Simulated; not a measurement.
Reactions of CH6AlFSSi (`F[CH]([SiH3])[AlH][SH]`).

Gas-phase electronic energies from the program, PBE0-D4/def2-TZVP geometries. CCSD(T)/CBS is the MP2 limit (def2-TZVPP, def2-QZVPP) plus CCSD(T) − MP2 in def2-TZVPP, frozen cores. This one scheme is used for every species. One conformer a species, not always the lowest.

```json
{"reaction": "`F[CH]([SiH3])[AlH][SH]` + `N=C(O)[SiH2][SiH3]` → `N=[C](O)[AlH][SH]` + `FC([SiH3])[SiH2][SiH3]`", "CCSD(T)/CBS(def2) (kJ/mol)": "10"}
{"reaction": "`F[CH]([SiH3])[AlH][SH]` + CH₃NH₂ → `C[NH][AlH][SH]` + `FC[SiH3]`", "CCSD(T)/CBS(def2) (kJ/mol)": "-97"}
{"reaction": "`F[CH]([SiH3])[AlH][SH]` + CH₃OH → `C[O][AlH][SH]` + `FC[SiH3]`", "CCSD(T)/CBS(def2) (kJ/mol)": "?"}
{"reaction": "`F[CH]([SiH3])[AlH][SH]` + `NC=O` → `O=CNC(F)[SiH3]` + `[AlH2][SH]`", "CCSD(T)/CBS(def2) (kJ/mol)": "33"}
{"reaction": "`F[CH]([SiH3])[AlH][SH]` + H₂S → `FC([SiH3])S` + `[AlH2][SH]`", "CCSD(T)/CBS(def2) (kJ/mol)": "32"}
{"reaction": "`F[CH]([SiH3])[AlH][SH]` + `NC[SiH3]` → `[SiH3]C[NH][AlH][SH]` + `FC[SiH3]`", "CCSD(T)/CBS(def2) (kJ/mol)": "-97"}
{"reaction": "`F[CH]([SiH3])[AlH][SH]` + `FCCl` → `[AlH2][SH]` + `F[C@@H]([SiH3])[C@@H](F)Cl`", "CCSD(T)/CBS(def2) (kJ/mol)": "?"}
```

Q: Fill in the missing values. (An estimate is asked.)

A: the program gave: `F[CH]([SiH3])[AlH][SH]` + CH₃OH → `C[O][AlH][SH]` + `FC[SiH3]`: -139.8 kJ/mol; `F[CH]([SiH3])[AlH][SH]` + `FCCl` → `[AlH2][SH]` + `F[C@@H]([SiH3])[C@@H](F)Cl`: +19.2 kJ/mol.

Largest T1 diagnostic: 0.016, for `NC=O`.

Wall-clock times of runs on species here (3 to 14 atoms): PBE0-D4/def2-TZVPP single point (18 runs), 0.25 to 7.5 s each on 2 to 4 threads, plus one NVIDIA H100 GPU for one of the runs; CCSD(T)/def2-QZVPP single point (4 runs), 8 to 87 s each on 2 to 4 threads. They ran on various AMD EPYC and Arm Neoverse processors (where recorded). Some hosts and some GPUs were shared, so the times are rough. The program was a development build.
